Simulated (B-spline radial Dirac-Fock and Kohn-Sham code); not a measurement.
# Electron momentum distribution of Rn⁸⁺: Compton profiles

System: radon as Rn⁸⁺, [Xe] 4f14 5d10.

Level of theory: the impulse approximation on Dirac-Fock orbitals of the configuration average with a finite nucleus; a radial atomic solver. pz is in atomic units of momentum; subshell profiles are per electron, for a selection of subshells; open shells are spread over both j values by their weights.

```csv
pz,J total,J 3p3/2,J 3d5/2,J 5p1/2,J 5d5/2
0,6.495,0.0413,0.0274,0.185,0.175
0.3,6.471,0.0413,0.0274,0.185,0.175
0.4,6.452,0.0413,0.0274,0.185,0.175
0.5,6.427,0.0413,0.0274,0.184,0.175
0.6,6.395,0.0413,0.0274,0.184,0.175
0.8,6.310,0.0413,0.0274,0.181,0.175
1,6.190,0.0413,0.0274,0.177,0.173
1.2,6.031,0.0413,0.0274,0.169,0.170
1.4,5.830,0.0413,0.0274,0.159,0.164
1.6,5.589,0.0412,0.0274,0.147,0.156
1.8,5.315,0.0412,0.0274,0.132,0.145
2,5.019,0.0412,0.0274,0.116,0.131
2.5,4.267,0.0411,0.0274,0.0766,0.0925
3,3.626,0.0409,0.0274,0.0450,0.0570
4,2.831,0.0401,0.0273,0.0156,0.0167
5,2.397,0.0386,0.0273,0.0116,0.00650
7,1.703,0.0335,0.0267,0.00868,0.00533
10,0.9808,0.0224,0.0244,0.00182,0.00199
15,0.4832,0.00736,0.0168,0.00101,0.000363
20,0.2741,0.00235,0.00929,0.000435,0.000327
30,0.1083,0.00170,0.00212,6.48e-05,0.000107
40,0.05131,0.00112,0.000463,5.83e-05,2.44e-05
60,0.01664,0.000259,3.11e-05,2.19e-05,1.61e-06
100,0.003740,1.66e-05,< 1e-6,2.39e-06,< 1e-6
```

J(0) = 6.495. The 5d5/2 subshell gives the largest part, 16 %.

Mean momentum ⟨p⟩ by subshell (a.u.): 1s1/2 98.3, 2s1/2 35.0, 2p1/2 45.7, 2p3/2 38.2, 3s1/2 17.5, 3p1/2 20.9, 3p3/2 18.6, 3d3/2 22.4, 3d5/2 21.7, 4s1/2 9.24, 4p1/2 10.4, 4p3/2 9.46, 4d3/2 10.6, 4d5/2 10.3, 4f5/2 11.0, 4f7/2 10.9, 5s1/2 4.31, 5p1/2 4.63, 5p3/2 4.22, 5d3/2 4.21, 5d5/2 4.08.

Values without a named source are computed, but for edge energies of neutral atoms, which are taken from tables.
